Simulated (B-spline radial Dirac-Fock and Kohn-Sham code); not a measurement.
ΔSCF core binding energies without Breit or QED terms, calculated with a radial B-spline solver.

A sound run for Bk³⁺, configuration [Rn] 5f8: The ground state converged in 11 iterations, with total energy -32182.17080 Ha, virial ratio 1.79363 and highest orbital energy -38.15 eV. ΔSCF binding energies: K (1s) 132473.4 eV, L3 (2p3/2) 19540.1 eV, M5 (3d5/2) 4172.5 eV.

A second run, with one unsound setting: The ground state converged in 10 iterations, with total energy -32181.52074 Ha, virial ratio 1.79352 and highest orbital energy -32.51 eV. ΔSCF binding energies: K (1s) 132467.2 eV, L3 (2p3/2) 19534.0 eV, M5 (3d5/2) 4166.6 eV.

```
iter   energy (Ha)        error
   1   -32177.60993814  4.54e+00
   2   -32181.06215386  2.20e-01
   3   -32181.48733129  9.98e-02
   4   -32181.51714746  4.20e-02
   5   -32181.52033507  9.03e-03
   6   -32181.52073104  8.10e-04
   7   -32181.52073959  2.37e-04
   8   -32181.52074104  3.06e-05
   9   -32181.52074105  3.13e-06
  10   -32181.52074105  9.96e-08
```

**Question.** Which fault fits the second run best?
A. functional not served
B. box too small
C. overfilled shell
D. damping too heavy

**Answer.** B. The input had rmax = 3.0: rmax squeezes the outer orbitals.
